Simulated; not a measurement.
Reactions of `O[SiH2]C[SiH](O)Cl`.

Isolated molecules relaxed with PBE0-D4/def2-TZVP; ΔE leaves out vibrations. CCSD(T)/CBS is the MP2 limit (def2-TZVPP, def2-QZVPP) plus CCSD(T) − MP2 in def2-TZVPP, frozen cores. This one scheme is used for every species, atoms too. Functionals use def2-TZVPP. No spin–orbit coupling; open shells (•) take unrestricted orbitals. Spin–orbit coupling would lower the free atoms: a little for Cl. Each species was taken in one conformer, which may not be the lowest. Close contacts that the SMILES don't draw, and that count in the energies: H···Si 1.63 Å in `O[SiH]1C[SiH2]1`.

| reaction | ωB97M-V (kJ/mol) |
| --- | --- |
| `O[SiH2]C[SiH](O)Cl` + `O[Si](O)(F)F` → `O[SiH](Cl)O[Si](O)(F)F` + `C[SiH2]O` | -102 |
| `O[SiH2]C[SiH](O)Cl` → `[CH2][SiH](O)Cl`• + `O[SiH2]`• | 421 |
| `O[SiH2]C[SiH](O)Cl` + H–F → `O[SiH2]C[SiH](O)F` + HCl | -45 |
| `O[SiH2]C[SiH](O)Cl` → Cl• + `O[SiH]C[SiH2]O`• | 507 |
| `O[SiH2]C[SiH](O)Cl` + `O[SiH]1C[SiH2]1` → `O[SiH2]C[SiH](O)O` + `Cl[SiH]1C[SiH2]1` | -16 |
| `O[SiH2]C[SiH](O)Cl` + `OCO` → `OCO[SiH2]O` + `C[SiH](O)Cl` | -85 |
| `O[SiH2]C[SiH](O)Cl` + `C[SiH3]` → `C[SiH2][SiH](O)Cl` + `C[SiH2]O` | 44 |
| `O[SiH2]C[SiH](O)Cl` → `[CH2]` (triplet) + `O[SiH2][SiH](O)Cl` | 537 |
| `O[SiH2]C[SiH](O)Cl` → `O[SiH2]CCl` + `O[SiH]` | 395 |
| `O[SiH2]C[SiH](O)Cl` + HCl → `O[SiH](Cl)CCl` + silanol | 106 |

(1) Give the CCSD(T)/CBS values in the same order. (Estimate.)

Largest T1 diagnostic: 0.016, for `O[SiH]`.

## Answers

(1) The program gave: -104, 417, -43, 502, -26, -85, 38, 529, 399, 105 kJ/mol.

Wall times of runs on species here (2 to 14 atoms): PBE0-D4/def2-TZVPP single point (24 runs), 0.15 to 11 s each on 2 to 4 threads, plus one NVIDIA H100 GPU for 4 of the runs; PBE0-D4/def2-TZVP vibrational analysis (16 runs), 1.2 s to 3.2 min each on 2 to 4 threads, plus one NVIDIA H100 GPU for one of the runs. They ran on various AMD EPYC, Arm Neoverse and Intel Xeon processors (where recorded). Some hosts and some GPUs were shared, and the program was a development build.
